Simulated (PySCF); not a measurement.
## Computed structure and properties of Pm(CH3)3

System: Pm(CH3)3 (singlet in the valence; each metal's 4f electrons, 4 of them, lie in its core potential, out of spins and levels); start: displaced along the imaginary mode (C3). Method: PySCF 2.14.0, RKS PBE0, Pm lcecp-1-SVP with ECP50, C def2-SVP, H def2-SVP; non-relativistic Hamiltonian with scalar-relativistic core potentials where named; density fitting; no spin-orbit coupling.

Input of the relaxation:

```python
mol = gto.M(atom='''
Pm    -0.00000    -0.00000    -0.03138
C      2.45252    -0.01877     0.10222
H      2.87490     0.37755    -0.86002
H      2.87631     0.64722     0.89670
H      2.91838    -1.02394     0.25000
C     -1.21001     2.13333     0.10222
H     -1.76441     2.30096    -0.86002
H     -1.99866     2.16735     0.89670
H     -0.57243     3.03936     0.25000
C     -1.24251    -2.11456     0.10222
H     -1.11048    -2.67851    -0.86002
H     -0.87765    -2.81456     0.89670
H     -2.34595    -2.01542     0.25000''',
    basis={'Pm': 'lcecp-1-SVP', 'C': 'def2-SVP', 'H': 'def2-SVP'},
    ecp={'Pm': 'lcecp-1-SVP'},
    charge=0, spin=0)
mf = dft.RKS(mol, xc='PBE0')
mf.grids.atom_grid = (50, 194)  # f atoms: unpruned, at least (60, 302)
mf = mf.density_fit()  # fitting sets: Pm AutoAux, C def2-universal-JKFIT, H def2-universal-JKFIT
mf.conv_tol = 1e-08; mf.max_cycle = 55
mf.kernel(dm0)  # dm0: converged density of the start geometry
# quasi-Newton relaxation in Cartesian coordinates to a largest gradient under 0.00045 Eh/bohr, steps kept in the point group
```

Run from Python with OMP_NUM_THREADS=2; the lines above give its settings. Where DIIS fails, smearing, a level shift and second-order steps follow.
It took 100 s on 2 threads of Arm Neoverse V1, on a shared host, from the converged density of the start.

Course of the relaxation:

```json
{"step": "0", "energy above end (eV)": "0.1787", "largest force component within the symmetry (eV/Å)": "0.320"}
{"step": "1", "energy above end (eV)": "0.1542", "largest force component within the symmetry (eV/Å)": "0.141"}
{"step": "2", "energy above end (eV)": "0.1404", "largest force component within the symmetry (eV/Å)": "0.168"}
{"step": "3", "energy above end (eV)": "0.1232", "largest force component within the symmetry (eV/Å)": "0.160"}
{"step": "4", "energy above end (eV)": "0.1054", "largest force component within the symmetry (eV/Å)": "0.120"}
{"step": "5", "energy above end (eV)": "0.0833", "largest force component within the symmetry (eV/Å)": "0.353"}
{"step": "6", "energy above end (eV)": "0.0660", "largest force component within the symmetry (eV/Å)": "0.106"}
{"step": "7", "energy above end (eV)": "0.0479", "largest force component within the symmetry (eV/Å)": "0.057"}
{"step": "12", "energy above end (eV)": "0.0031", "largest force component within the symmetry (eV/Å)": "0.105"}
{"step": "13", "energy above end (eV)": "0.0006", "largest force component within the symmetry (eV/Å)": "0.052"}
{"step": "14", "energy above end (eV)": "0.0003", "largest force component within the symmetry (eV/Å)": "0.039"}
{"step": "15", "energy above end (eV)": "0.0002", "largest force component within the symmetry (eV/Å)": "0.030"}
{"step": "16", "energy above end (eV)": "0.0000", "largest force component within the symmetry (eV/Å)": "0.015"}
{"step": "17", "energy above end (eV)": "0.0000", "largest force component within the symmetry (eV/Å)": "0.013"}
```
(The steps between are left out.)

Relaxed geometry (C3):

```xyz
13

Pm    0.0000    0.0000   -0.8767
C     2.2439    0.0022    0.0369
H     3.0373    0.2759   -0.6873
H     2.3239    0.7278    0.8697
H     2.5227   -0.9863    0.4513
C    -1.1238    1.9422    0.0369
H    -1.7576    2.4925   -0.6873
H    -1.7923    1.6486    0.8697
H    -0.4072    2.6779    0.4513
C    -1.1201   -1.9443    0.0369
H    -1.2797   -2.7684   -0.6873
H    -0.5316   -2.3765    0.8697
H    -2.1156   -1.6916    0.4513
```

```json
{"contact": "Pm1–C2 (CH3)", "Å": "2.423"}
{"contact": "Pm1–C6 (CH3)", "Å": "2.423"}
{"contact": "Pm1–C10 (CH3)", "Å": "2.423"}
```

On the finer grid (75, 302):

```
HOMO                                                          : -6.13 eV
LUMO                                                          : -1.58 eV
Dipole about the centre of mass                               : 4.61 D
Set of Mulliken populations of Pm1 outside the core potential : s 2.38, p 6.14, d 1.33, f 0.04
D3(BJ) dispersion energy (not in the energies)                : -0.201 eV
```

```csv
atom,Mulliken (e),Löwdin (e),spin (e)
Pm1,1.11,0.76,0.00
C2,-0.55,-0.39,0.00
H3,0.05,0.04,0.00
H4,0.07,0.05,0.00
H5,0.06,0.05,0.00
C6,-0.55,-0.39,0.00
H7,0.05,0.04,0.00
H8,0.07,0.05,0.00
H9,0.06,0.05,0.00
C10,-0.55,-0.39,0.00
H11,0.05,0.04,0.00
H12,0.07,0.05,0.00
H13,0.06,0.05,0.00
```

The 4f levels lie in the core potential and are missing. Their spin isn't counted.

On the grid (50, 194), as all that follows. Harmonic modes: a minimum within the noise of the softest modes; lowest 54 cm⁻¹ (negative: unstable), highest 3098 cm⁻¹, zero-point energy 2.687 eV.

Taking off one CH3 (charge -1, singlet; the rest: singlet) in vacuum, both parts rigid, costs 9.22 eV; the small basis without counterpoise inflates it. Most of it is the attraction of opposite charges; other ways to part are cheaper, and one spin state was tried for the rest.

Rigid scan of CH3 along the line from its metal:

distance to C2 (Å), energy (eV) and a bar:
```
     2.12      0.550 ######
     2.22      0.215 ###
     2.32      0.048 #
     2.42      0.000 
     2.52      0.038 
     2.62      0.135 ##
     2.82      0.439 #####
     3.12      1.007 ############
     3.52      1.762 #####################
     4.02      2.557 ##############################
```

One start shape was tried, so this needn't be the lowest isomer.

An lcecp potential fixes the number of 4f electrons, so in runs with it no electron can move into or out of that shell.
